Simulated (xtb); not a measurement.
xtb input (GFN2-xTB):

```bash
xtb mol.xyz --gfn 2 --ohess tight --chrg -1 --uhf 0
```
mol.xyz:
```
3

O      1.01960734    -0.28818269     0.00770045
O     -0.23462080     0.47982529    -0.01571219
H     -0.83473663    -0.25502438    -0.00108593
```

End of the output:

```
    mode    ω/cm⁻¹     T·S(HO)/kcal·mol⁻¹    T·S(FR)/kcal·mol⁻¹   T·S(vib)
   ------------------------------------------------------------------------
   ------------------------------------------------------------------------

   temp. (K)  partition function   enthalpy   heat capacity  entropy
                                   cal/mol     cal/K/mol   cal/K/mol   J/K/mol
 298.15  VIB   1.01                   35.101      0.604      0.141
         ROT  0.127E+04              888.752      2.981     17.187
         INT  0.129E+04              923.854      3.585     17.328
         TR   0.183E+27             1481.254      4.968     36.397
         TOT                        2405.1075     8.5533    53.7255   224.7874

       T/K    H(0)-H(T)+PV         H(T)/Eh          T*S/Eh         G(T)/Eh
   ------------------------------------------------------------------------
    298.15    0.383278E-02    0.168410E-01    0.255267E-01   -0.868567E-02
   ------------------------------------------------------------------------

         :::::::::::::::::::::::::::::::::::::::::::::::::::::
         ::                  THERMODYNAMIC                  ::
         :::::::::::::::::::::::::::::::::::::::::::::::::::::
         :: total free energy          -8.717997945178 Eh   ::
         ::.................................................::
         :: total energy               -8.709312277571 Eh   ::
         :: zero point energy           0.013008256499 Eh   ::
Note: The following floating-point exceptions are signalling: IEEE_DENORMAL
normal termination of xtb
         :: G(RRHO) w/o ZPVE           -0.021693924107 Eh   ::
         :: G(RRHO) contrib.           -0.008685667607 Eh   ::
         :::::::::::::::::::::::::::::::::::::::::::::::::::::

optimized geometry written to: xtbopt.xyz

           -------------------------------------------------
          | TOTAL ENERGY               -8.709312277571 Eh   |
          | TOTAL ENTHALPY             -8.692471238238 Eh   |
          | TOTAL FREE ENERGY          -8.717997945178 Eh   |
          | GRADIENT NORM               0.000139357521 Eh/α |
          | HOMO-LUMO GAP               6.534045400179 eV   |
           -------------------------------------------------

------------------------------------------------------------------------
------------------------------------------------------------------------
 total:
 SCF:
 ANC optimizer:
 analytical hessian:
```
